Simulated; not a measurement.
Results of a calculation; reference values are marked as such.
Species: the nobelium ion No2+. Configuration: [Rn] 5f12 7p2 (not the ground configuration). Level of theory: Dirac Kohn-Sham, PBEsol, spin-unpolarised, spherical densities, point nucleus; open shells fill j = l - 1/2 first (a radial shooting solver on a logarithmic mesh with Libxc functionals).

Unscreened Slater integrals over Kohn-Sham orbitals (eV). Large and small components are both included. Empty in this configuration: 7p3/2.

integral           value
F0(7p1/2,7p1/2)   7.3087
F0(7p1/2,5f7/2)   9.3164
G4(7p1/2,5f7/2)  0.41305
F0(7p1/2,5f5/2)   9.3356
G2(7p1/2,5f5/2)  0.44037
F0(7p1/2,6p3/2)   8.9340
G2(7p1/2,6p3/2)  0.72811
F0(7p1/2,7p3/2)   6.7679
G2(7p1/2,7p3/2)   3.4673
F0(5f7/2,5f7/2)   24.823
F2(5f7/2,5f7/2)   12.368
F4(5f7/2,5f7/2)   8.1042
F6(5f7/2,5f7/2)   5.9632
F0(5f7/2,5f5/2)   25.162
F2(5f7/2,5f5/2)   12.542
F4(5f7/2,5f5/2)   8.2228
G2(5f7/2,5f5/2)   12.518
G4(5f7/2,5f5/2)   8.2100
G6(5f7/2,5f5/2)   6.0436
F0(5f7/2,6p3/2)   18.354
F2(5f7/2,6p3/2)   7.6398
G2(5f7/2,6p3/2)   4.4241
G4(5f7/2,6p3/2)   3.3513
F0(5f7/2,7p3/2)   8.2153
F2(5f7/2,7p3/2)   1.3719
G2(5f7/2,7p3/2)  0.36184
G4(5f7/2,7p3/2)  0.32502
F0(5f5/2,5f5/2)   25.516
F2(5f5/2,5f5/2)   12.734
F4(5f5/2,5f5/2)   8.3567
F0(5f5/2,6p3/2)   18.473
F2(5f5/2,6p3/2)   7.5385
G2(5f5/2,6p3/2)   4.1882
G4(5f5/2,6p3/2)   3.2003
F0(5f5/2,7p3/2)   8.2303
F2(5f5/2,7p3/2)   1.3336
G2(5f5/2,7p3/2)  0.34961
G4(5f5/2,7p3/2)  0.31388
F0(6p3/2,6p3/2)   15.852
F2(6p3/2,6p3/2)   8.6914
F0(6p3/2,7p3/2)   7.9122
F2(6p3/2,7p3/2)   2.0994
G0(6p3/2,7p3/2)  0.38112
G2(6p3/2,7p3/2)  0.53618
F0(7p3/2,7p3/2)   6.3701
F2(7p3/2,7p3/2)   3.5530

Timing: the calculation behind this took 0.22 s of wall time on one thread of Arm Neoverse V2. The host was shared with other jobs, which can slow a run.
